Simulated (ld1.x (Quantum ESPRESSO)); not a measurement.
# Pb (Z = 82): excitation energies, all-electron against TM

ld1.x (Quantum ESPRESSO) 7.5 input, shortened:

```
&input
   title='Pb', zed=82., rel=1, dft='PZ', iswitch=3,
   config='[Xe] 4f14 5d10 6s2 6p1 6d-2'
 /
 &inputp
   pseudotype=2, tm=.true., lloc=-1, rcloc=1.70,
   nlcc=.true., rcore=1.75
 /
3
6S  1  0   2.00   0.00  1.70  1.70  0.0
6P  2  1   1.00   0.00  2.35  2.35  0.0
6D  3  2  -2.00   0.05  2.10  2.10  0.0
 &test
   configts(1)='6s2 6p1'
 /
```

Energies are relative to the spin-unpolarised reference configuration 6s2 6p1; without spin polarisation the order of configurations can differ from experiment. Not all tests gave a result: 6 of 9 tests not solved or not reliable. Left out of the table: 6s2 6p2 (solver errors, printed error -59.6 eV); 6s0 6p4 (solver errors, printed error -54.6 eV); 6s2 6p1.5 (solver errors, printed error -4.8 eV); 6s1 6p2 (solver errors, printed error -35.1 eV); 6s2 6p1 (spin-polarised) (solver errors, printed error -3.5 eV); 6s2 6p2 (spin-polarised) (solver errors, printed error -10.6 eV).

```tsv
valence configuration	charge	ΔE all-electron (eV)	error AE − PS (meV)
6s2 6p0	+2	13.762	-48
6s1 6p0	+3	46.640	-426
6s1 6p3	0	1.988	-16
```

Levels in the configuration 6s1 6p3:

| level | all-electron (eV) | pseudo (eV) |
| --- | --- | --- |
| 6s | -13.439 | -13.469 |
| 6p | -4.414 | -4.412 |

Note: ghost states, extra bound levels that the all-electron valence spectrum of the same l lacks: d at -97.2 eV, s at -73.5 eV, p at -9.2 eV. A true bound ghost makes a file unfit for plane-wave use.

Time and hardware: the calculation behind this took 4 s on one thread (processor not recorded).
